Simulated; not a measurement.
CH₂F₃V⁺, that is V(CH2)F3 with one electron fewer. Charge 1, multiplicity 2. Geometry r2SCAN-D4/def2-SVP, that of the neutral singlet; atoms count from 1.

```xyz
7

V    -0.506    0.360    0.340
C     0.758   -0.427   -0.611
H     1.821   -0.264   -0.377
H     0.502   -1.160   -1.391
F    -1.911    0.375   -0.623
F     0.171    1.791    0.971
F    -0.835   -0.675    1.691
```

Question: Estimate the Mulliken populations from the PBE0/def2-TZVP orbitals of the program.

Answer: 
```
atom  charge (e)  spin (α − β)  d electrons
  V1        1.60          0.34         2.93
  C2       -0.26          0.62            –
  H3        0.27         -0.02            –
  H4        0.27         -0.02            –
  F5       -0.29          0.00            –
  F6       -0.29          0.00            –
  F7       -0.29          0.08            –
```
Mulliken values and Mayer orders depend strongly on the basis.

Question: Where does the spin sit?

Answer: Summed by element: V 0.34, C 0.62, H -0.04, F 0.08, of 1 unpaired in all. Largest on single atoms: C2 0.62, V1 0.34, F7 0.08.

Question: And the Mayer bond orders between bonded heavy atoms (over 0.3)?

Answer: V1–C2 1.40 (1.77 Å); V1–F5 1.12 (1.70 Å); V1–F6 1.12 (1.70 Å); V1–F7 1.11 (1.73 Å).
